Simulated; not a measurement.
Someone meant to run the program with HF/3-21G on hydrogen selenide (H2Se), singlet, geometry from GFN2-xTB.

The program was given this input:
Input:
```yaml
crystal:
  periodic: [false, false, false]
  atoms:
    - {symbol: Se, position_ang: [-0.00212195, 0.05573074, -0.00140146]}
    - {symbol: H, position_ang: [-0.99156528, -0.98670710, 0.01758038]}
    - {symbol: H, position_ang: [1.06371165, -0.90813823, 0.03006913]}
basis:
  gaussian:
    orbitals: 3-21G.json
hamiltonian:
  xc: hf
total_charge: 0.5
```
The basis file holds 3-21G in the JSON format of the Basis Set Exchange.

The log (banner, timings and long lists left out):

```
Error: invalid value for `total_charge`: a molecule in open space takes a whole number
```

Problem. Why isn't this the intended calculation, and what should change?

Solution. The charge isn't a whole number. The program stops before any SCF cycle: `Error: invalid value for 'total_charge': a molecule in open space takes a whole number`. Mend: a whole number.
```diff
   xc: hf
-total_charge: 0.5
```
The mended run converges to -2389.62062 Eh.
